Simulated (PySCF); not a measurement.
This PySCF input asks for the NMR shieldings of SMILES CC#C[P@@](=O)(C[SiH3])CCC, C7H15OPSi; the geometry comes from PBE0-D3(BJ)/def2-SVP.

```python
import basis_set_exchange as bse
import numpy as np
from pyscf import gto, dft
from pyscf.prop import nmr

atoms = """
C    -2.582861   -2.781676    0.584510
C    -1.852805   -1.600699    0.167118
C    -1.246900   -0.607003   -0.188442
P    -0.424407    0.828838   -0.820128
O    -0.888073    1.269282   -2.174083
C    -0.682324    2.108284    0.438516
Si   -0.261282    3.815385   -0.276482
C     1.335889    0.370911   -0.784127
C     1.917062   -0.091810    0.544135
C     3.353024   -0.577461    0.415202
H    -1.933760   -3.470214    1.146767
H    -3.432909   -2.509720    1.229213
H    -2.979489   -3.321733   -0.289169
H    -1.753495    2.102197    0.697549
H    -0.114502    1.894932    1.357743
H     1.067547    3.778251   -0.957014
H    -0.174867    4.786969    0.858382
H    -1.312191    4.269769   -1.225343
H     1.873743    1.246967   -1.185596
H     1.419311   -0.416072   -1.553480
H     1.875040    0.733800    1.274833
H     1.285803   -0.897131    0.956839
H     3.756496   -0.901738    1.386184
H     3.422198   -1.429980   -0.278812
H     4.009949    0.217067    0.027159
"""
names = dict.fromkeys(["C", "P", "O", "Si", "H"], "pcSseg-1")
basis = {el: gto.basis.parse(bse.get_basis(n, elements=[el], fmt="nwchem")) for el, n in names.items()}
mol = gto.M(atom=atoms, basis=basis, charge=0, verbose=0)
mf = dft.RKS(mol, xc="PBE0")
mf.grids.level = 2
mf.grids.alignment = dft.numint.BLKSIZE   # the property module wants whole blocks of grid points
mf.conv_tol = 1e-9
mf.kernel()

calc = nmr.RKS(mf)   # GIAO
C = mf.mo_coeff
Co = C[:, mf.mo_occ > 0]
resp = mf.gen_response(singlet=True, hermi=2)
def vind(x):   # induced exchange potential for any number of trial vectors
    d = np.einsum("pi,xij,qj->xpq", C, 2 * x.reshape(-1, C.shape[1], Co.shape[1]), Co, optimize=True)
    return np.einsum("xpq,pi,qj->xij", resp(d - d.transpose(0, 2, 1)), C, Co, optimize=True).ravel()
mo1, _ = nmr.rhf.solve_mo1(calc, with_cphf=vind)
sigma = calc.kernel(mo1)
for i, s in enumerate(sigma):   # ppm
    print("%2d %-2s %9.2f" % (i, mol.atom_pure_symbol(i), np.trace(s) / 3))
```

Question: What are the results?

Answer: 
```
 0 C     179.25
 1 C      78.54
 2 C     102.00
 3 P     320.36
 4 O     210.88
 5 C     171.96
 6 Si    426.34
 7 C     148.41
 8 C     164.56
 9 C     167.13
10 H      29.38
11 H      29.27
12 H      29.17
13 H      29.88
14 H      30.30
15 H      27.38
16 H      27.44
17 H      27.13
18 H      29.53
19 H      29.84
20 H      30.43
21 H      29.92
22 H      30.02
23 H      30.36
24 H      30.30
```

These numbers come from an equivalent density-fitted implementation of the same equations, which agrees with the script to about 0.01 ppm for H and up to a few tenths of a ppm for heavy atoms, so last digits may differ.

Question: Turn these shieldings into chemical shifts. References, each an isolated molecule treated in the same way: ¹³C (σ = 184.41 ppm) and ²⁹Si (σ = 351.99 ppm) and ¹H (σ = 31.27 ppm) against TMS; H3PO4 for ³¹P (σ = 310.13 ppm); H2O for ¹⁷O (σ = 334.56 ppm).

Answer: Averaging equivalent atoms: C 1: 105.9; C 2: 82.4; C 7: 36.0; C 8: 19.8; C 9: 17.3; C 5: 12.4; C 0: 5.2; P 3: -10.2; O 4: 123.7; Si 6: -74.4; H 15/16/17: 3.95; H 10/11/12: 1.99; H 18: 1.74; H 19: 1.42; H 13: 1.39; H 21: 1.34; H 22/23/24: 1.04; H 14: 0.97; H 20: 0.84 ppm. Experimental scales use liquid or dissolved standards, which lie at an offset from isolated H2O (liquid H2O: subtract about 36 ppm) and H3PO4.

Size and cost of the density-fitted run: 259 basis functions, 2.5 min wall time on 1 thread of an Intel Xeon Platinum 8259CL, shared host; peak memory 1.3 GiB.
